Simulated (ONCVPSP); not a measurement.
# cerium (Ce): ONCV pseudisation with Wu-Cohen, fully relativistic reference atom.

Input for ONCVPSP 4.0.1:

```
# ATOM AND REFERENCE CONFIGURATION
# atsym  z   nc   nv     iexc    psfile
  Ce 58.00   11    3  -118130      upf
#
#   n    l    f
    1    0    2.00
    2    0    2.00
    2    1    6.00
    3    0    2.00
    3    1    6.00
    3    2   10.00
    4    0    2.00
    4    1    6.00
    4    2   10.00
    5    0    2.00
    5    1    6.00
    4    3    1.00
    5    2    2.00
    6    0    1.00
#
# PSEUDOPOTENTIAL AND OPTIMIZATION
# lmax
    3
#
#   l,   rc,      ep,       ncon, nbas, qcut
    0    2.85    0.00    4    7    1.80
    1    4.30    0.40    4    7    1.80
    2    3.95    0.00    4    9    3.20
    3    1.65    0.00    4    9    9.40
#
# LOCAL POTENTIAL
# lloc, lpopt,  rc(5),   dvloc0
    4    5    1.20    3.00
#
# VANDERBILT-KLEINMAN-BYLANDER PROJECTORs
# l, nproj, debl
    0    1    0.60
    1    1    1.60
    2    1    2.70
    3    2    1.40
#
# MODEL CORE CHARGE
# icmod, fcfact, rcfact
    3    4.00    1.15
#
# LOG DERIVATIVE ANALYSIS
# epsh1, epsh2, depsh
   -2.00    5.00    0.02
#
# OUTPUT GRID
# rlmax, drl
    6.00    0.01
#
# TEST CONFIGURATIONS
# ncnf
    4
# nvcnf
#   n    l    f
    3
    4    3    1.00
    5    2    1.00
    6    0    2.00
#
    3
    4    3    1.00
    5    2    1.00
    6    0    1.00
#
    3
    4    3    1.00
    5    2    1.00
    6    0    0.00
#
    4
    4    3    1.00
    5    2    1.00
    6    0    1.00
    6    1    1.00
#
```

Command:

```bash
oncvpspr.x < Ce.dat > Ce.out
```

The program printed (shortened: citation, most of the input echo, consistency checks and plot data are left out):

```
ONCVPSP  (Optimized Norm-Conservinng Vanderbilt PSeudopotential)
relativistic version 4.0.1

#   n    l    f        energy (Ha)
    1    0    2.00    -1.4784203D+03
    2    0    2.00    -2.3656228D+02
    2    1    6.00    -2.0695925D+02    -2.2337376D+02
    3    0    2.00    -5.0887297D+01
    3    1    6.00    -4.2073766D+01    -4.5298532D+01
    3    2   10.00    -3.1597806D+01    -3.2290296D+01
    4    0    2.00    -1.0243906D+01
    4    1    6.00    -7.4741881D+00    -8.1683185D+00
    4    2   10.00    -3.9434942D+00    -4.0650617D+00
    5    0    2.00    -1.4318055D+00
    5    1    6.00    -7.6811107D-01    -8.6819831D-01
    4    3    1.00    -1.3500958D-01    -1.4712014D-01
    5    2    2.00    -7.5103979D-02    -8.1592339D-02
    6    0    1.00    -1.1807613D-01

Reference configufation results
  iterations    27
  all-electron total energy (Ha)   -8.86428155D+03

Begin loop to  construct optimized pseudo wave functions
and semi-local pseudopoentials for all angular momenta

Calculating optimized projector #   1

 for l=   0

    Fraction of norm inside rc  0.121598
    Optimizing pswf for qcut=   1.80 a_B^-1,  ecut=   1.62 Ha

optimize: ERROR ps0norm > uunorm, code will stop
```

The run stopped because the continuity conditions at rc already need more norm inside rc than the all-electron wave has, so norm conservation cannot be met.

The run took about 0.38 s on one core of a shared server CPU.
